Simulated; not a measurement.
**Question.** Predict a relaxed structure of ZrCp2(CN)2 (C₁₂H₁₀N₂Zr), charge 0, singlet, at PBE-D4/def2-SVP.

**Answer.** 
Cartesian coordinates in Å:
```
Zr 0.280 0.281 -0.092
C -2.034 -0.438 -0.716
C -1.354 -0.182 -1.941
C -1.073 1.218 -2.006
C -1.578 1.826 -0.822
C -2.160 0.800 -0.014
H -2.407 -1.412 -0.376
H -1.081 -0.925 -2.702
H -0.544 1.728 -2.820
H -1.518 2.889 -0.565
H -2.633 0.947 0.965
C -0.101 -1.358 1.740
C 0.912 -0.485 2.230
C 2.074 -0.662 1.421
C 1.794 -1.667 0.450
C 0.443 -2.088 0.633
H -1.110 -1.471 2.156
H 0.814 0.218 3.065
H 3.015 -0.105 1.519
H 2.487 -2.033 -0.315
H -0.072 -2.862 0.049
C 1.742 0.205 -1.791
N 2.515 0.198 -2.682
C 0.675 2.189 1.020
N 0.915 3.192 1.593
```
The metal has 12 neighbours: C 2.50 Å, C 2.51 Å, C 2.52 Å, C 2.52 Å, C 2.50 Å, C 2.49 Å, C 2.53 Å, C 2.53 Å, C 2.53 Å, C 2.48 Å, C 2.24 Å, C 2.24 Å. This is one stationary point.

In the def2 sets Zr takes a core potential; there is no spin–orbit coupling.

Run time: the PBE-D4/def2-SVP relaxation behind this (25 atoms in its input) took 19 s of wall time on one NVIDIA H100 GPU, with 2 threads of AMD EPYC 7R13. The host and GPU were shared, and the program was a development build.
